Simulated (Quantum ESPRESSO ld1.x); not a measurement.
The francium ion Fr29+, configuration [Kr] 4d10 4f12. Method: non-relativistic Kohn-Sham, LDA (Slater exchange, VWN5 correlation), spin-unpolarised, spherical densities, point nucleus; relativity is left out, which matters for an element this heavy; computed with ld1.x of Quantum ESPRESSO 7.5.

Normalised radial functions P(r) = r R(r), r in bohr:

r,3s,3d,4p
0.0005769,0.1415,0.0000,0.0011
0.0006504,0.1585,0.0000,0.0014
0.0007333,0.1774,0.0000,0.0018
0.0008335,0.1999,0.0000,0.0023
0.0009397,0.2233,0.0000,0.0029
0.00106,0.2490,0.0000,0.0037
0.001195,0.2774,0.0001,0.0047
0.001358,0.3107,0.0001,0.0060
0.001531,0.3449,0.0001,0.0076
0.001726,0.3821,0.0002,0.0096
0.001946,0.4222,0.0002,0.0121
0.002194,0.4653,0.0004,0.0152
0.002494,0.5144,0.0005,0.0194
0.002812,0.5631,0.0007,0.0243
0.00317,0.6138,0.0010,0.0304
0.003575,0.6660,0.0015,0.0380
0.004063,0.7221,0.0021,0.0480
0.004581,0.7738,0.0030,0.0596
0.005165,0.8231,0.0043,0.0739
0.005823,0.8677,0.0060,0.0912
0.006566,0.9052,0.0084,0.1122
0.007462,0.9339,0.0120,0.1392
0.008414,0.9463,0.0168,0.1696
0.009486,0.9405,0.0233,0.2054
0.0107,0.9120,0.0323,0.2471
0.01216,0.8512,0.0455,0.2987
0.01371,0.7609,0.0625,0.3535
0.01545,0.6344,0.0853,0.4144
0.01742,0.4687,0.1157,0.4802
0.01965,0.2631,0.1559,0.5491
0.02233,0.0023,0.2124,0.6227
0.02517,-0.2746,0.2815,0.6874
0.02838,-0.5715,0.3696,0.7419
0.032,-0.8715,0.4800,0.7790
0.03637,-1.1690,0.6262,0.7898
0.04101,-1.3969,0.7925,0.7630
0.04624,-1.5431,0.9883,0.6912
0.05214,-1.5752,1.2124,0.5670
0.05878,-1.4658,1.4604,0.3866
0.06681,-1.1738,1.7416,0.1351
0.07533,-0.7353,2.0070,-0.1444
0.08493,-0.1595,2.2555,-0.4446
0.09576,0.5078,2.4655,-0.7338
0.1088,1.2445,2.6208,-0.9844
0.1227,1.8732,2.6793,-1.1186
0.1384,2.3603,2.6379,-1.1147
0.156,2.6432,2.4914,-0.9466
0.1759,2.6913,2.2474,-0.6119
0.1999,2.4958,1.9039,-0.1022
0.2254,2.1340,1.5377,0.4576
0.2541,1.6774,1.1671,1.0151
0.2865,1.2079,0.8271,1.4845
0.3257,0.7681,0.5270,1.8085
0.3672,0.4533,0.3167,1.9066
0.414,0.2401,0.1735,1.8099
0.4668,0.1130,0.0858,1.5607
0.5263,0.0467,0.0379,1.2247
0.5982,0.0155,0.0137,0.8495
0.6744,0.0047,0.0046,0.5416
0.7604,0.0012,0.0013,0.3085
0.8574,0.0002,0.0003,0.1551
0.9744,0.0000,0.0001,0.0640
1.099,0.0000,0.0000,0.0238
1.239,0.0000,0.0000,0.0074

3s: eigenvalue -4585.9 eV, 2 radial nodes at r = 0.0224, 0.0875 bohr, <r> = 0.182 bohr, 90 % of the charge inside 0.265 bohr. 3d: eigenvalue -3859.9 eV, 0 radial nodes, <r> = 0.150 bohr, 90 % of the charge inside 0.231 bohr. 4p: eigenvalue -1568.7 eV, 2 radial nodes at r = 0.0709, 0.204 bohr, <r> = 0.386 bohr, 90 % of the charge inside 0.553 bohr.

Timing: the calculation behind this needed 0.7 s on one thread (processor not recorded).
